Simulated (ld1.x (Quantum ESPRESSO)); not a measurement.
**BLYP ultrasoft dataset for curium (Cm), fully relativistic all-electron reference.**

The input file (ld1.x (Quantum ESPRESSO) 7.5):

```
&input
   title='Cm', zed=96., rel=2, dft='BLYP', iswitch=3,
   config='[Rn] 5f7 6d1 7s2 7p0', rel_dist='average',
   nld=7, rlderiv=4.40, eminld=-6.0, emaxld=5.0, deld=0.02
 /
 &inputp
   pseudotype=3, tm=.true., lloc=-2, rcloc=2.30,
   nlcc=.true., rcore=1.10,
   which_augfun='PSQ', rmatch_augfun_nc=.true.,
   file_pseudopw='Cm.UPF', file_wfcaegen='ae.wfc', file_wfcncgen='nc.wfc', file_beta='beta', file_chi='chi', file_wfcusgen='us.wfc'
 /
8
6S  1  0   2.00   0.00  2.25  2.50  0.0
7S  2  0   2.00   0.00  2.25  2.50  0.0
6P  2  1   6.00   0.00  2.20  2.25  0.0
7P  3  1   0.00   0.00  2.20  2.25  0.0
6D  3  2   1.00   0.00  3.00  4.05  0.0
6D  3  2   0.00   2.10  3.00  4.05  0.0
5F  4  3   7.00   0.00  1.30  1.80  0.0
5F  4  3   0.00   1.35  1.30  1.80  0.0
 &test
   configts(1)='5f7 6s2 6p6 6d1 7s2 7p0'
 /
```

Command:

```bash
ld1.x < Cm.in > Cm.out
```

Output (shortened: banner, matrices, multipoles, cross overlaps and the repeated all-electron block are left out):

```
[... start of the log left out ...]

     Wfc 7P LC norm =  0.99998047 SC norm =  0.00001945 missing  0.00000007

     Wfc 7P LC norm =  0.99998741 SC norm =  0.00001107 missing  0.00000152

     Wfc 6D LC norm =  0.99993186 SC norm =  0.00006813 missing  0.00000001

     Wfc 6D LC norm =  0.99994332 SC norm =  0.00005553 missing  0.00000114

     Wfc 5F LC norm =  0.99958019 SC norm =  0.00041981 missing  0.00000000

     Wfc 5F LC norm =  0.99960167 SC norm =  0.00039831 missing  0.00000002
      Wfc-us  6S rcutus= 2.486  Estimated cut-off energy=     9.37 Ry
      Wfc-us  7S rcutus= 2.486  Estimated cut-off energy=    18.98 Ry
      Wfc-us  6P rcutus= 2.249  Estimated cut-off energy=    16.89 Ry
      Wfc-us  6P rcutus= 2.249  Estimated cut-off energy=    16.30 Ry
      Wfc-us  7P rcutus= 2.249  Estimated cut-off energy=    30.63 Ry
      Wfc-us  7P rcutus= 2.249  Estimated cut-off energy=    25.52 Ry
      Wfc-us  6D rcutus= 4.099  Estimated cut-off energy=     6.97 Ry
      Wfc-us  6D rcutus= 4.099  Estimated cut-off energy=     6.91 Ry
      Wfc-us  6D rcutus= 4.099  Estimated cut-off energy=     8.41 Ry
      Wfc-us  6D rcutus= 4.099  Estimated cut-off energy=     8.17 Ry
      Wfc-us  5F rcutus= 1.796  Estimated cut-off energy=    49.66 Ry
      Wfc-us  5F rcutus= 1.796  Estimated cut-off energy=    49.52 Ry
      Wfc-us  5F rcutus= 1.796  Estimated cut-off energy=    81.80 Ry
      Wfc-us  5F rcutus= 1.796  Estimated cut-off energy=    80.58 Ry

     Q pseudized with Bessel functions
     Expected ecutrho=     324.8455 due to l1=  3   l2=  3

 %%%%%%%%%%%%%%%%%%%%%%%%%%%%%%%%%%%%%%%%%%%%%%%%%%%%%%%%%%%%%%%%%%%%%%%%%%%%%%
     Error in routine chargeps (1):
     negative rho
 %%%%%%%%%%%%%%%%%%%%%%%%%%%%%%%%%%%%%%%%%%%%%%%%%%%%%%%%%%%%%%%%%%%%%%%%%%%%%%

     stopping ...
```

The run stopped because the spherical valence density built from the smooth waves and the augmentation charge turned negative at some radius.

The run took about 1.3 s on one core of a shared server CPU.
